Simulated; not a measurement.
Correlation energies of C$_{3}$H$_{12}$InN, SMILES `C[N+](C)(C)[InH3-]` by basis set

```
atom   x (Å)   y (Å)   z (Å)
  C1   0.346  -1.364   0.623
  N2  -0.022  -0.014   0.208
  C3   0.860   0.970   0.830
  C4  -1.415   0.263   0.546
 In5   0.226   0.142  -2.160
  H6   1.379  -1.566   0.336
  H7   0.247  -1.484   1.711
  H8  -0.301  -2.088   0.126
  H9   0.592   1.969   0.485
 H10   1.892   0.768   0.542
 H11   0.780   0.935   1.925
 H12  -1.682   1.263   0.201
 H13  -1.578   0.203   1.630
 H14  -2.062  -0.461   0.048
 H15   1.924  -0.232  -2.200
 H16  -0.916  -1.108  -2.555
 H17  -0.270   1.803  -2.296
```

Charge 0, multiplicity 1. Correlated methods include outer-core shells of In, which these sets cover unevenly. In takes the def2 core potential. Geometry: relaxed with PBE0-D4/def2-TZVP. Frozen core, restricted reference.

| basis | HF (Eh) | MP2 corr. | CCSD corr. | (T) | CCSD(T) total |
| --- | --- | --- | --- | --- | --- |
| def2-SVP | -364.07891 | -0.72620 | -0.80276 | -0.02301 | -364.90468 |
| def2-TZVPP | -364.27728 | -1.07389 | – | – | – |
| def2-QZVPP | -364.28742 | -1.31166 | – | – | – |

Wall times of runs on this molecule (17 atoms): PBE0-D4/def2-SVP single point, 1.8 s; PBE0-D4/def2-TZVPP single point, 4.9 s; MP2/def2-TZVPP single point, 7 s; CCSD(T)/def2-SVP single point, 24 s; PBE0-D4/def2-TZVP relaxation, 34 s; MP2/def2-QZVPP single point, 52 s. They ran on 4 threads of Arm Neoverse V2. The hosts were shared, and the program was a development build.
